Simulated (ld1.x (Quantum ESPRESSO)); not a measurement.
## What one change does to a pseudopotential (Am, TM)

| Property | Result |
| --- | --- |
| Element | americium (Am) |
| Generator | ld1.x (Quantum ESPRESSO) 7.5 |
| Type | norm-conserving Troullier–Martins (Kleinman–Bylander form) |
| Functional | PBE |
| Relativity | scalar-relativistic |
| Frozen core | [Xe] 4f14 5d10 |
| Valence charge | 17 |
| Reference configuration | 5f7 6s2 6p6 6d0 7s1.75 7p0.25 |
| Partial waves | 6p (bound): rc 2.00 bohr; 6d (bound, empty): rc 4.00 bohr; 5f (bound): rc 1.40 bohr; 6s (bound): rc 1.30 bohr |
| Local potential | the s channel |
| Core correction | none |

Occupied shells without a wave of their own: 7p, 7s. They enter only through the test configuration that unscreens the potential.

All-electron outer shells of the reference configuration (PBE, scalar-relativistic, ld1.x):

| shell | level (eV) | outermost node (bohr) | outermost maximum (bohr) |
| --- | --- | --- | --- |
| 5p | -233.18 | 0.39 | 0.67 |
| 5d | -111.58 | 0.41 | 0.75 |
| 6s | -51.26 | 0.73 | 1.26 |
| 6p | -23.29 | 0.83 | 1.52 |
| 7s | -4.15 | 1.66 | 3.39 |
| 5f | -2.95 | 0.41 | 0.96 |
| 6d | -1.49 | 1.01 | 2.42 |
| 7p | -1.15 | 2.14 | 5.12 |

Change: all radii scaled by about 1.06 (s 1.38, p 2.12, d 4.26, f 1.50 bohr).

Cutoffs: the cutoffs (Ry, on a coarse ladder) from which the occupation-weighted sum of valence levels, in a spherical-Bessel basis at the reference potential, stays within 10 and 1 mRy of its value at 400 Ry; they do not see the model core or the augmentation charge, which bear on the density cutoff. Errors are all-electron minus pseudo energies relative to the spin-unpolarised reference configuration.

Q: Predict the effect on cutoff, ghosts and configuration errors.

A: The potential gets softer (140 Ry and 160 Ry → 120 Ry and 140 Ry); of the 7 tests that both files solve, the error grows in 0 and shrinks in 2 by more than 15 % and 0.3 meV (median size 103.0 → 106.3 meV); neither file shows a bound ghost. A larger radius leaves more room for a smooth pseudo-wave, so fewer plane waves are needed.

| quantity | base | changed |
| --- | --- | --- |
| cutoff, loose | 140 Ry | 120 Ry |
| cutoff, tight | 160 Ry | 140 Ry |
| loose cutoff by channel (10 mRy a level) | p 25 Ry, f 110 Ry, s 55 Ry | p 21 Ry, f 100 Ry, s 55 Ry |
| bound ghosts | none | none |
| largest miss of a reference level, eV | 0.06 | 0.05 |
| error for 5f7 6s2 6p6 6d0 7s2 7p0, meV [ΔE -0.74 eV] | +14 | +11 |
| error for 5f7 6s2 6p6 6d0 7s1 7p0, meV [ΔE 5.65 eV] | -72 | -65 |
| error for 5f7 6s2 6p6 6d0 7s0 7p0, meV [ΔE 17.53 eV] | -212 | -188 |
| error for 5f6 6s2 6p6 6d1 7s1 7p0, meV [ΔE 8.94 eV] | -103 | -106 |
| error for 5f6 6s2 6p6 6d0 7s0 7p0, meV [ΔE 40.22 eV] | -293 | -248 |
| error for 5f7 6s2 6p6 6d1 7s0 7p0, meV [ΔE 8.03 eV] | -147 | -128 |
| error for 5f6 6s2 6p6 6d0 7s2 7p0, meV [ΔE 7.18 eV] | +65 | +64 |

Base: The 7p, 7s levels have no wave, so the channel is fitted at the deeper level alone: the likely source of the large errors. Changed file: The 7p, 7s levels have no wave, so the channel is fitted at the deeper level alone: the likely source of the large errors.

Cost: of two timed runs behind this, the shorter took 2.7 s of wall time and the longer 3.9 s, on one thread (processor not recorded).
